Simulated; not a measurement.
Ideal-gas functions of CHBFNO, SMILES `O=C=NBF` at 400 K and 1 bar, from a frequency run at PBE0-D4/def2-TZVP.

Molar mass 72.83 g/mol, point group Cs (symmetry number 1), electronic degeneracy 1, moments of inertia 6.984, 227.88, 234.864 u Å². Harmonic wavenumbers (cm⁻¹, unscaled): 96, 103, 446, 640, 656, 897, 952, 1109, 1335, 1589, 2406, 2658.

Use S(trans) = R[1.5 ln M + 2.5 ln T − 1.1517]; rotational temperatures θ = 24.2544 K / I; S(rot) = R[ln(√π/σ · √(T³/θAθBθC)) + 1.5]; for each mode x = 1.438777 ν̃/T, S = R[x/(eˣ − 1) − ln(1 − e⁻ˣ)] and H = RT x/(eˣ − 1); 1 cm⁻¹ = 0.0119627 kJ/mol; R = 8.31446 J/(mol·K).

Q: By hand: the entropy, in J/(mol·K).

A: Translation 168.4. Rotation: θ = 3.4729, 0.1064, 0.1033 K, giving 105.5. Vibration, mode by mode: 17.20, 16.62, 5.22, 3.00, 2.87, 1.45, 1.23, 0.78, 0.40, 0.18, 0.01, 0.01, in all 49.0. Electronic 0.0. Sum 322.9 J/(mol·K).

Q: By hand: H − E and G − E in kJ/mol, counted from the electronic energy.

A: Zero-point energy ½ × 12887 × 0.0119627 = 77.1; thermal vibration 9.8; translation, rotation and pV give 4 RT = 13.3. H − E = 100.2 kJ/mol, and G − E = 100.2 − 400 × 322.9/1000 = -29.0 kJ/mol.

Vibration gives 15 % of the entropy, 33.8 J/(mol·K) of it from the modes under 150 cm⁻¹: soft modes count most, and the harmonic formula is weakest for them. The sum counts one conformer and one mirror image; others add a mixing term.

Wall times of runs on this molecule (6 atoms): PBE0-D4/def2-TZVP relaxation, 48 s; PBE0-D4/def2-TZVP vibrational analysis, 63 s. They ran on 2 threads of AMD EPYC 7R13. The hosts were shared, and the program was a development build.
